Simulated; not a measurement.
# Abstraction of F: C3H6F2 + C2H9Si2 → C3H6F + C2H9FSi2

Gas-phase species: C3H6F2 (1,3-difluoropropane) `FCCCF`, singlet; C2H9Si2 `C[SiH][SiH2]C`, doublet; C3H6F `[CH2]CCF`, doublet; C2H9FSi2 `C[SiH2][SiH](C)F`, singlet. A radical takes F: the energy is the difference in strength between the C–F bond broken and the Si–F bond made.

Shapes, held fixed at every level: PBE0-D4/def2-TZVP. Flexible molecules stand in one conformer, not always the lowest. Programs: an electronic-structure code. Electronic energies: no zero-point or thermal term.

```csv
level,kind,ΔE (kJ/mol),less CCSD(T)/CBS estimate
MP2/def2-TZVPP,perturbation theory,-147.4,+3.8
r2SCAN-D4/def2-TZVPP,meta-GGA,-149.5,+1.7
PBE0-D4/def2-TZVPP,global hybrid,-134.9,+16.3
wB97X-V/def2-TZVPP,range-separated hybrid,-145.2,+6.0
B2PLYP/def2-TZVPP,double hybrid,-150.0,+1.2
CCSD(T)/def2-TZVPP,coupled cluster or CI,-145.2,+6.0
CCSD/def2-TZVPP,coupled cluster or CI,-149.7,+1.5
CCSD(T)/CBS estimate,coupled cluster or CI,-151.2,0.0
```

The highest level, CCSD(T)/CBS estimate, gives ΔE = -151.2 kJ/mol; the levels span -151.2 to -134.9. The column of differences is taken from that level and isn't an error. No measured value is set beside it here. Open shells run unrestricted. The CBS estimate extrapolates MP2 from def2-TZVPP and def2-QZVPP and adds CCSD(T) − MP2 in the triple-zeta set, cores frozen.

Cost: 28 timed runs behind this (inputs of 10 to 14 atoms) took 1.9 s to 4.3 min of wall time each (median 9.3 s), on 1 to 4 threads of various AMD EPYC, Arm Neoverse and Intel Xeon processors, plus one NVIDIA H100 GPU for 7 of the runs. The hosts and some GPUs were shared, and the program was a development build.
